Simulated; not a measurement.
A nudged elastic band was laid between two geometries of FH + H4Sn (7 atoms, charge 0, multiplicity 1).

These are results of an electronic-structure code, RKS PBE0-D4/def2-SVP, not measurements.

```json
{
 "movable images": "9",
 "climbing image": "yes",
 "spring": "5.0 eV/Å²",
 "optimiser": "quadratic models (default)",
 "start path": "through a guess of the saddle point",
 "force threshold": "0.03 eV/Å",
 "iteration limit": "60",
 "end points": "relaxed"
}
```

First end point:

```xyz
7
Properties=species:S:1:pos:R:3
Sn 0.212 0.000 -0.125
H 0.110 0.000 1.599
H 1.877 0.000 -0.521
H -0.533 1.410 -0.727
H -0.533 -1.410 -0.727
F -2.542 0.000 1.491
H -1.732 0.000 1.940
```

Last end point:

```xyz
7
Properties=species:S:1:pos:R:3
Sn -0.230 0.000 -0.805
H -0.650 0.000 3.597
H 1.316 0.000 -0.080
H -0.581 1.427 -1.673
H -0.581 -1.427 -1.673
F -1.494 0.000 0.681
H -0.922 0.000 2.883
```

(1) Which bonds break or form, and what moves?

(2) What energy profile does the band end with?

(3) What is the geometry of the highest image?

The band took 13 iterations and roughly 4 core-minutes.

Answers

(1) Bonds broken: Sn1–H2, F6–H7. Bonds formed: Sn1–F6, H2–H7. FH + H4Sn becomes FH3Sn + H2.

(2) The run converged. The highest image is number 3 of 0 to 10, 27.2 kcal/mol above the first end and 30.8 kcal/mol above the last; the last end lies 3.7 kcal/mol below the first. A vibrational analysis at the climbing image gives 2 clearly imaginary modes (1090i, 140i cm⁻¹): a point of higher order. A lower path may pass nearby, or the ends, which weren't checked, may share the extra mode. The orbitals stay closed-shell, which can raise the energy where a bond breaks towards radicals; this wasn't checked here.

```tsv
image	path coordinate (Å)	energy (kcal/mol)	Sn1–H2 (Å)	F6–H7 (Å)	Sn1–F6 (Å)
0	0.00	0.0	1.73	0.93	3.19
1	0.47	2.1	1.74	0.94	2.84
2	0.93	12.5	1.84	0.98	2.47
3	1.40	27.2	2.07	1.23	2.19
4	1.84	15.9	2.34	1.59	2.03
5	2.27	5.7	2.68	1.82	1.97
6	2.71	-0.1	3.04	1.98	1.96
7	3.14	-2.7	3.44	2.14	1.95
8	3.58	-3.5	3.84	2.26	1.95
9	4.02	-3.6	4.15	2.28	1.95
10	4.45	-3.7	4.42	2.28	1.95
```

(3) 
```xyz
7
Properties=species:S:1:pos:R:3:forces:R:3
Sn -0.211 0.000 -0.148 0.00 0.00 0.00
H -0.036 0.000 1.914 -0.01 0.00 0.00
H 1.508 0.000 -0.013 0.01 0.00 0.00
H -0.705 1.462 -0.870 0.00 0.00 0.00
H -0.705 -1.462 -0.870 0.00 0.00 0.00
F -2.002 0.000 1.108 -0.02 0.00 0.00
H -0.990 0.000 1.809 0.02 0.00 0.01
```

Time of the run: 3.6 min on 1 thread of Arm Neoverse V2, with other jobs on the host, peak memory 0.13 GiB.
